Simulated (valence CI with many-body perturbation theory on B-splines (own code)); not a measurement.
**Level structure of Mt77+**

Computed by relativistic CI+MBPT: four valence electrons over a frozen Dirac-Fock core [Ar] 3d10, radial functions for each j: 11 s, 11 p, 10 d, 8 f, 5 g, 2 h, with the one-electron correlation potential Σ1 (screened to all orders), the two-electron term Σ2, the three-electron term Σ3, Breit, model QED; selected single and double excitations, second order for the rest, scaled by the run's own slope (own B-spline code, finite nucleus).

The last digits are not significant, and no measured levels were compared; by estimate large intervals hold to a few tenths of a per cent, small ones and those within an open d or f shell to about a per cent. Among the levels kept, up to 590 cm⁻¹ of a level comes from second order outside the variational space, and about a tenth of that is noise between levels of different J, which matters for small intervals.

Levels 91 to 135 of 172, with energies above the lowest level, (4s^2 4p1/2^2) J=0. "Leading %" is the weight of the configuration and term that name the level; weights of strongly mixed levels are sums over their largest components and can fall short. In the jj column 3d3/2^4 stands for four electrons in 3d with j = 3/2. Lifetimes count E1, E2, E3, M1 and M2 decay at the calculated energies, and are blank where another channel may lead or the interval is too uncertain; long ones can be off by a factor of two.

```tsv
No.	Configuration	Term	J	E (× 10³ cm⁻¹)	Leading %	Lifetime	g	Second component	Leading jj
91	4s²4p4f	³F	4	19519	55	687 fs	1.146	35 % 4s²4p4f ¹G	4s^2 4p3/2 4f7/2 (87 %)
92	4s4p4d²	³D°	2	19527	28	18.6 fs	1.126	15 % 4s4p4d² ⁵F°	4s 4p1/2 4d3/2^2 (95 %)
93	4s²4p4f	¹D	2	19615	56	901 fs	1.045	35 % 4s²4p4f ³D	4s^2 4p3/2 4f7/2 (96 %)
94	4p³4d	³F°	4	19923	48	95.8 fs	1.232	21 % 4p³4d ⁵D°	4p1/2^2 4p3/2 4d5/2 (92 %)
95	4p³4d	³D°	2	19995	32	81.8 fs	1.209	20 % 4p³4d ³P°	4p1/2^2 4p3/2 4d5/2 (92 %)
96	4p³4d	³D°	3	20116	41	83.1 fs	1.205	14 % 4p³4d ¹F°	4p1/2^2 4p3/2 4d5/2 (89 %)
97	4p³4d	³D°	1	20176	28	85.3 fs	1.080	26 % 4p³4d ¹P°	4p1/2^2 4p3/2 4d5/2 (90 %)
98	4s²4d²	³F	4	20303	72	221 fs	1.176	23 % 4s²4d² ¹G	4s^2 4d5/2^2 (95 %)
99	4s²4d²	¹D	2	20335	47	233 fs	1.188	44 % 4s²4d² ³P	4s^2 4d5/2^2 (97 %)
100	4s4p4d²	⁵G°	3	20353	26	313 fs	1.079	15 % 4s4p4d² ⁵F°	4s 4p1/2 4d3/2 4d5/2 (78 %)
101	4s4p4d²	⁵G°	4	20374	21	566 fs	1.054	18 % 4s4p4d² ³G°	4s 4p1/2 4d3/2 4d5/2 (74 %)
102	4s4p4d²	⁵D°	2	20384	23	359 fs	1.169	22 % 4s4p4d² ³D°	4s 4p1/2 4d3/2 4d5/2 (86 %)
103	4s4p4d²	⁵P°	1	20416	35	381 fs	1.759	34 % 4s4p4d² ⁵D°	4s 4p1/2 4d3/2 4d5/2 (96 %)
104	4s²4d²	¹S	0	20456	62	231 fs		36 % 4s²4d² ³P	4s^2 4d5/2^2 (98 %)
105	4s4p4d²	³H°	5	20466	22	2.66 ps	1.094	17 % 4s4p4d² ¹H°	4s 4p1/2 4d3/2 4d5/2 (69 %)
106	4s4p4d²	³H°	4	20516	25	272 fs	0.978	14 % 4s4p4d² ³G°	4s 4p1/2 4d3/2 4d5/2 (82 %)
107	4s4p²4f	⁵G°	2	20527	25	438 fs	0.929	24 % 4s4p²4f ⁵F°	4s 4p1/2 4p3/2 4f5/2 (78 %)
108	4s4p²4f	⁵G°	3	20532	34	276 fs	1.032	20 % 4s4p²4f ³G°	4s 4p1/2 4p3/2 4f5/2 (73 %)
109	4s4p²4f	⁵F°	1	20542	70	527 fs	0.270	12 % 4s4p²4f ³D°	4s 4p1/2 4p3/2 4f5/2 (95 %)
110	4s4p4d²	³G°	3	20553	36	221 fs	1.000	15 % 4s4p4d² ³F°	4s 4p1/2 4d3/2 4d5/2 (82 %)
111	4s4p²4f	⁵G°	4	20594	26	106 fs	1.138	15 % 4s4p²4f ³F°	4s 4p1/2 4p3/2 4f5/2 (60 %)
112	4s4p4d²	⁵G°	2	20606	10	296 fs	0.987	9 % 4s4p4d² ¹D°	4s 4p1/2 4d3/2 4d5/2 (82 %)
113	4s4p²4f	³G°	4	20618	32	117 fs	1.110	12 % 4s4p²4f ¹G°	4s 4p1/2 4p3/2 4f5/2 (77 %)
114	4s4p²4f	³F°	3	20626	17	72.9 fs	1.131	9 % 4s4p²4f ³G°	4s 4p1/2 4p3/2 4f5/2 (52 %)
115	4s4p4d²	³D°	1	20632	46	295 fs	0.941	11 % 4s4p4d² ³P°	4s 4p1/2 4d3/2 4d5/2 (87 %)
116	4s4p4d²	³P°	0	20656	49	334 fs		26 % 4s4p4d² ⁵D°	4s 4p1/2 4d3/2 4d5/2 (97 %)
117	4s4p²4f	³F°	2	20671	19	69.3 fs	1.111	13 % 4s4p²4f ³D°	4s 4p1/2 4p3/2 4f5/2 (55 %)
118	4s4p4d²	³G°	3	20739	12	31.4 fs	1.039	10 % 4s4p²4f ³G°	4s 4p1/2 4d3/2 4d5/2 (65 %)
119	4s4p²4f	⁵D°	1	20742	29	301 fs	1.101	29 % 4s4p²4f ³D°	4s 4p1/2 4p3/2 4f5/2 (89 %)
120	4s4p4d²	⁵S°	2	20750	12	40.9 fs	1.378	12 % 4s4p4d² ³P°	4s 4p1/2 4d3/2 4d5/2 (66 %)
121	4s4p²4f	³F°	3	20753	13	49.4 fs	1.152	10 % 4s4p²4f ⁵D°	4s 4p1/2 4p3/2 4f5/2 (51 %)
122	4s4p²4f	³H°	5	20757	24	318 fs	1.118	19 % 4s4p²4f ⁵G°	4s 4p1/2 4p3/2 4f5/2 (64 %)
123	4s4p²4f	³P°	0	20760	63	551 fs		36 % 4s4p²4f ⁵D°	4s 4p1/2 4p3/2 4f5/2 (98 %)
124	4s4p²4f	³G°	3	20794	51	52.5 fs	0.929	10 % 4s4p²4f ⁵F°	4s 4p1/2 4p3/2 4f5/2 (84 %)
125	4s4p²4f	³D°	2	20797	13	39.5 fs	1.084	9 % 4s4p4d² ³F°	4s 4p1/2 4d3/2 4d5/2 (52 %)
126	4s4p4d²	³F°	4	20797	14	47.1 fs	1.151	11 % 4s4p²4f ⁵D°	4s 4p1/2 4d3/2 4d5/2 (43 %)
127	4s4p²4f	³F°	2	20849	39	38.9 fs	0.781	18 % 4s4p²4f ¹D°	4s 4p1/2 4p3/2 4f5/2 (93 %)
128	4s4p4d²	¹P°	1	20864	14	28.2 fs	1.110	12 % 4s4p4d² ³D°	4s 4p1/2 4d3/2 4d5/2 (76 %)
129	4s4p²4f	³H°	4	20886	28	74.0 fs	1.007	17 % 4s4p²4f ³G°	4s 4p1/2 4p3/2 4f5/2 (61 %)
130	4s4p²4f	³F°	2	20892	29	41.0 fs	0.934	10 % 4s4p²4f ³D°	4s 4p1/2 4p3/2 4f5/2 (59 %)
131	4s4p²4f	⁵F°	5	20909	48	1.02 ps	1.294	29 % 4s4p²4f ⁵G°	4s 4p1/2 4p3/2 4f7/2 (98 %)
132	4s4p²4f	³D°	1	20930	49	47.0 fs	0.830	15 % 4s4p²4f ¹P°	4s 4p1/2 4p3/2 4f5/2 (77 %)
133	4s4p²4f	³D°	3	20948	35	219 fs	1.173	20 % 4s4p²4f ⁵D°	4s 4p1/2 4p3/2 4f7/2 (86 %)
134	4s4p²4f	³G°	4	20963	39	224 fs	1.213	22 % 4s4p²4f ⁵D°	4s 4p1/2 4p3/2 4f7/2 (75 %)
135	4p²4d²	³F	2	20974	41	1.97 ps	0.771	21 % 4p²4d² ⁵G	4p1/2^2 4d3/2^2 (99 %)
```

Where two levels of one J and parity lie close, their mixing, g and order are uncertain.

The run behind this took 2.8 min of wall time on one thread of AMD EPYC 7R43 (Zen 3). The host was shared, so the time is rough.
